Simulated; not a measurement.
Ionisation ladder of neodymium, from Nd XXIII to Nd XLIV. Each ion is in the ground configuration listed by NIST, and IE = E(next ion) - E(this ion). Calculated with a radial shooting solver on a logarithmic mesh with Libxc functionals: Dirac Kohn-Sham, PBE, spin-unpolarised, spherical densities, finite nucleus; open shells fill j = l - 1/2 first; Fermi nuclear charge, rms radius 4.9123 fm.

| species | configuration | E (hartree) | IE, Delta-SCF (eV) | -e(HOMO) (eV) | HOMO | <r> HOMO (bohr) | IE, NIST (eV) | kind | error (eV) |
|---|---|---|---|---|---|---|---|---|---|
| Nd XXIII | [Kr] 4d2 | -9422.4252 | 677.76 | 658.77 | 4d3/2 | 0.596 | 678 | theory | -0.2 |
| Nd XXIV | [Kr] 4d1 | -9397.5182 | 716.12 | 696.84 | 4d3/2 | 0.589 | 714 | theory | +2.1 |
| Nd XXV | [Kr] | -9371.2013 | 860.83 | 841.27 | 4p3/2 | 0.580 | 859 | theory | +1.8 |
| Nd XXVI | [Ar] 3d10 4s2 4p5 | -9339.5662 | 900.20 | 880.46 | 4p3/2 | 0.576 | 896 | theory | +4.2 |
| Nd XXVII | [Ar] 3d10 4s2 4p4 | -9306.4843 | 939.90 | 920.00 | 4p3/2 | 0.571 | 939 | theory | +0.9 |
| Nd XXVIII | [Ar] 3d10 4s2 4p3 | -9271.9438 | 979.87 | 959.84 | 4p3/2 | 0.566 | 978 | theory | +1.9 |
| Nd XXIX | [Ar] 3d10 4s2 4p2 | -9235.9342 | 1052.7 | 1031.9 | 4p1/2 | 0.544 | 1049 | theory | +3.7 |
| Nd XXX | [Ar] 3d10 4s2 4p1 | -9197.2480 | 1094.5 | 1073.6 | 4p1/2 | 0.540 | 1092 | theory | +2.5 |
| Nd XXXI | [Ar] 3d10 4s2 | -9157.0265 | 1200.6 | 1179.6 | 4s1/2 | 0.535 | 1191 | theory | +9.6 |
| Nd XXXII | [Ar] 3d10 4s1 | -9112.9047 | 1243.2 | 1221.8 | 4s1/2 | 0.531 | 1238.4 | semi-emp. | +4.7 |
| Nd XXXIII | [Ar] 3d10 | -9067.2193 | 2133.9 | 2086.5 | 3d5/2 | 0.235 | 2134 | theory | -0.1 |
| Nd XXXIV | [Ar] 3d9 | -8988.8015 | 2229.5 | 2181.4 | 3d5/2 | 0.233 | 2224 | theory | +5.5 |
| Nd XXXV | [Ar] 3d8 | -8906.8688 | 2326.7 | 2277.8 | 3d5/2 | 0.230 | 2321 | theory | +5.7 |
| Nd XXXVI | [Ar] 3d7 | -8821.3659 | 2425.3 | 2375.7 | 3d5/2 | 0.228 | 2425 | theory | +0.3 |
| Nd XXXVII | [Ar] 3d6 | -8732.2382 | 2525.4 | 2475.1 | 3d5/2 | 0.226 | 2525 | theory | +0.4 |
| Nd XXXVIII | [Ar] 3d5 | -8639.4322 | 2626.9 | 2575.9 | 3d5/2 | 0.224 | 2627 | theory | -0.1 |
| Nd XXXIX | [Ar] 3d4 | -8542.8947 | 2758.4 | 2706.0 | 3d3/2 | 0.218 | 2758 | theory | +0.4 |
| Nd XL | [Ar] 3d3 | -8441.5238 | 2864.2 | 2811.1 | 3d3/2 | 0.216 | 2861 | theory | +3.2 |
| Nd XLI | [Ar] 3d2 | -8336.2674 | 2971.3 | 2917.5 | 3d3/2 | 0.214 | 2974 | theory | -2.7 |
| Nd XLII | [Ar] 3d1 | -8227.0745 | 3079.7 | 3025.3 | 3d3/2 | 0.212 | 3078 | theory | +1.7 |
| Nd XLIII | [Ar] | -8113.8959 | 3377.8 | 3330.2 | 3p3/2 | 0.242 | 3371 | theory | +6.8 |
| Nd XLIV | [Ne] 3s2 3p5 | -7989.7651 | 3473.3 | 3425.5 | 3p3/2 | 0.241 | 3465 | theory | +8.3 |

Reference values: NIST Atomic Spectra Database (exp. = measured, semi-emp. = semi-empirical, theory = theoretical value adopted there). The ionisation energy per charge of the ion left behind rises most, in proportion, at Nd XXXIII ([Ar] 3d10), from 38.849 to 64.662 eV. Spin polarisation and multiplet splitting are left out, so open shells lie too high by an amount that depends on their filling.

Beside tabulated values, note that spin-unpolarised runs miss the spin-polarisation part of the exchange energy of open shells.

Time and hardware: 23 timed runs behind this took 0.06 to 0.11 s of wall time each (median 0.08 s), on one thread (processor not recorded).
